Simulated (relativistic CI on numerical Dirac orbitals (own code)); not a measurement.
# One change at a time: Hs¹⁰⁷⁺

Base calculation: Dirac-Coulomb-Breit CI, KLI orbitals optimised for each configuration, model QED (radiative potential, 1s self-energy scaled to tabulated hydrogen-like ionisation energies).

Configurations in the expansion: 1s, 2s, 2p, 3s, 3p, 3d, 4s, 4p, 4d, 4f, 5s, 5p, 5d, 5f, 5g, 6s, 6p, 6d. Levels of other configurations are missing.

The lowest level and the first level of each name with at least 55 % of one term (blank where a level has no safe partner in the second run):

| Level | Base (eV) | Shift (eV) |
| --- | --- | --- |
| 1s ²S1/2 | 0 | 0 |
| 2p ²P°1/2 | 143265 | +435 |
| 2s ²S1/2 | 143527 | +369 |
| 2p ²P°3/2 | 153598 | +443 |
| 3p ²P°1/2 | 173216 | +459 |
| 3s ²S1/2 | 173292 | +439 |
| 3d ²D3/2 | 176291 | +467 |
| 3p ²P°3/2 | 176297 | +460 |
| 3d ²D5/2 | 176974 | +465 |
| 4p ²P°1/2 | 183207 | +464 |
| 4s ²S1/2 | 183238 | +456 |
| 4d ²D3/2 | 184477 | +467 |
| 4p ²P°3/2 | 184480 | +464 |
| 4f ²F°5/2 | 184769 | +467 |

(1) One thing was changed in a second run, which moved the levels as shown. Which?
A. QED terms removed
B. configuration mixing switched off
C. Breit term removed
D. non-relativistic limit

Answers

(1) A. QED terms removed. QED shifts follow the density of s (and p1/2) electrons at the nucleus, so configurations move by their count of such electrons; where none moves, the smaller shifts of p3/2 electrons and of j = l + 1/2 against j = l − 1/2 set the pattern.

Run times: of two timed runs behind this, the shorter took 0.29 s of wall time and the longer 2.3 s, on one thread (processor not recorded).
